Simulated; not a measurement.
Reactions of CH₅MoNO₃, SMILES `C[O][Mo]([NH2])(=[O])=[O]`.

Program: an electronic-structure code. Geometries: PBE0-D4/def2-TZVP. ΔE: electronic, gas phase. CCSD(T)/CBS adds triple-zeta CCSD(T) − MP2 to the extrapolated MP2 energy (def2 sets, frozen cores). This one scheme is used for every species. Functionals use def2-TZVPP. B3LYP here is the variant with VWN-RPA as its local correlation; programs differ in this. Triplets are unrestricted, without spin–orbit coupling. def2 core potentials past Kr. For Ge, Mo outer-core shells are correlated without core-valence functions, which leaves a few kJ/mol of doubt a bond. Scalar relativity is left out up to krypton. Each species was taken in one conformer, which may not be the lowest.

| reaction | CCSD(T)/CBS(def2) (eV) |
| --- | --- |
| `C[O][Mo]([NH2])(=[O])=[O]` + CH₃OH → `C[O][Mo](=[O])(=[O])[O]C` + NH₃ | -0.41 |
| `C[O][Mo]([NH2])(=[O])=[O]` + CH₄ → `[CH3][Mo]([NH2])(=[O])=[O]` + CH₃OH | 1.10 |
| `C[O][Mo]([NH2])(=[O])=[O]` + `[SH][Zn][Cl]` → `C[S][Zn][Cl]` + `[NH2][Mo](=[O])(=[O])[OH]` | ? |
| `C[O][Mo]([NH2])(=[O])=[O]` + H₂O → `[NH2][Mo](=[O])(=[O])[OH]` + CH₃OH | 0.15 |
| `C[O][Mo]([NH2])(=[O])=[O]` + `C[O][GeH]([OH])[OH]` → `C[O][GeH]([OH])[O]C` + `[NH2][Mo](=[O])(=[O])[OH]` | 0.10 |
| `C[O][Mo]([NH2])(=[O])=[O]` + NH₃ → `[NH2][Mo]([NH2])(=[O])=[O]` + CH₃OH | ? |
| `C[O][Mo]([NH2])(=[O])=[O]` + HCl → `[NH2][Mo](=[O])(=[O])[Cl]` + CH₃OH | -0.34 |
| `C[O][Mo]([NH2])(=[O])=[O]` + H–F → `[NH2][Mo](=[O])(=[O])[F]` + CH₃OH | -0.16 |
| `C[O][Mo]([NH2])(=[O])=[O]` → `[CH2]` (triplet) + `[NH2][Mo](=[O])(=[O])[OH]` | ? |
| `C[O][Mo]([NH2])(=[O])=[O]` + H–F → `C[O][Mo](=[O])(=[O])[F]` + NH₃ | -0.53 |

Task: Fill in the missing values. (An estimate is asked.)

Result: The calculation gave: `C[O][Mo]([NH2])(=[O])=[O]` + `[SH][Zn][Cl]` → `C[S][Zn][Cl]` + `[NH2][Mo](=[O])(=[O])[OH]`: -0.22 eV; `C[O][Mo]([NH2])(=[O])=[O]` + NH₃ → `[NH2][Mo]([NH2])(=[O])=[O]` + CH₃OH: +0.42 eV; `C[O][Mo]([NH2])(=[O])=[O]` → `[CH2]` (triplet) + `[NH2][Mo](=[O])(=[O])[OH]`: +4.03 eV.

Largest T1 diagnostic: 0.025, for `[NH2][Mo](=[O])(=[O])[OH]`.

Wall times of runs on species here (2 to 14 atoms): PBE0-D4/def2-TZVPP single point (19 runs), 0.15 to 9.5 s each on 2 to 4 threads, plus one NVIDIA H100 GPU for 2 of the runs; PBE0-D4/def2-TZVP vibrational analysis (18 runs), 0.8 s to 3.4 min each on 2 to 4 threads, plus one NVIDIA H100 GPU for one of the runs. They ran on various AMD EPYC, Arm Neoverse and Intel Xeon processors (where recorded). Some hosts and some GPUs were shared, so the times are rough. The program was a development build.
